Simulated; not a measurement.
Gas-phase electronic energies from the program, PBE0-D4/def2-TZVP geometries. CCSD(T)/CBS adds triple-zeta CCSD(T) − MP2 to the extrapolated MP2 energy (def2 sets, frozen cores). This one scheme is used for every species. DFT in def2-TZVPP. B3LYP here is the variant with VWN-RPA as its local correlation; programs differ in this. def2 core potentials past Kr. For Sn outer-core shells are correlated without core-valence functions, which leaves a few kJ/mol of doubt a bond. One conformer a species, not always the lowest.

`[CH3][SnH]([F])[CH2]Cl` + `CCO` → `CC[O][SnH]([CH3])[F]` + `CCl`  (ligand exchange at the Sn–C bond)

`[CH3][SnH]([F])[CH2]Cl`:

```xyz
11

C     1.780   -0.040    0.375
Sn   -0.293   -0.378    0.668
F    -0.795    0.738    2.168
C    -1.482    0.384   -0.952
Cl   -0.995   -0.477   -2.439
H     2.082   -0.435   -0.596
H     1.969    1.033    0.404
H     2.354   -0.529    1.160
H    -0.766   -1.955    1.115
H    -1.309    1.448   -1.107
H    -2.545    0.211   -0.796
```

`CCO`:

```xyz
9

C    -0.616   -0.086    0.668
C     0.591   -0.227   -0.234
O     0.366    0.277   -1.535
H    -0.423   -0.530    1.648
H    -1.485   -0.581    0.228
H    -0.868    0.967    0.827
H     0.841   -1.281   -0.369
H     1.465    0.256    0.226
H     0.130    1.206   -1.460
```

`CC[O][SnH]([CH3])[F]`:

```xyz
15

C    -0.186    1.524   -1.882
C    -0.209    1.695   -0.378
O     0.473    0.667    0.309
Sn   -0.145   -1.184    0.350
C     0.805   -2.048    2.028
F    -2.029   -1.032    0.738
H    -0.732    0.628   -2.192
H     0.841    1.443   -2.245
H    -0.658    2.380   -2.371
H    -1.246    1.773   -0.027
H     0.292    2.631   -0.107
H    -0.100   -1.926   -1.184
H     1.763   -1.550    2.180
H     0.961   -3.116    1.882
H     0.169   -1.886    2.898
```

`CCl`:

Z-matrix (Å, degrees):
```
C
Cl 1 1.773
H 1 1.088 2 108.6
H 1 1.087 2 108.7 3 -120.0
H 1 1.088 2 108.7 3 120.0
```

Question: Is it downhill or uphill in electronic energy at CCSD(T)/CBS, and by how much? (Best estimate.)

Answer: the program gave: Downhill: ΔE = -51.0 kJ/mol.

Question: What do these levels give: ωB97X-V, B2PLYP, PBE, B3LYP, HF/def2-QZVPP, HF/CBS(def2)? (An estimate is asked.)

Answer: the program gave: ωB97X-V -52.1, B2PLYP -53.0, PBE -45.7, B3LYP -51.9, HF/def2-QZVPP -58.9, HF/CBS(def2) -59.2 kJ/mol.

Largest T1 diagnostic among the species: 0.013.

In def2-TZVPP, CCSD(T) changes the Hartree–Fock value by +7.9 kJ/mol (the triples alone add −0.2 kJ/mol) and MP2 changes it by +8.4 kJ/mol.

Wall times of runs on species here (5 to 15 atoms): PBE0-D4/def2-TZVPP single point (4 runs), 1.3 to 9 s each on 2 threads, plus one NVIDIA H100 GPU for one of the runs; wB97X-V/def2-TZVPP single point (4 runs), 3.8 to 13 s each on 2 threads, plus one NVIDIA H100 GPU for one of the runs; MP2/def2-QZVPP single point (3 runs), 4.3 to 15 s each on 2 threads, plus one NVIDIA H100 GPU for 2 of the runs; CCSD(T)/def2-QZVPP single point, 28 s on 2 threads; PBE0-D4/def2-TZVP vibrational analysis (2 runs), 16 to 63 s each on 2 threads; PBE0-D4/def2-TZVP relaxation (4 runs), 6.5 to 73 s each on 2 threads, plus one NVIDIA H100 GPU for 2 of the runs. The processor was AMD EPYC 7R13 (where recorded). Some hosts and some GPUs were shared, and the program was a development build.
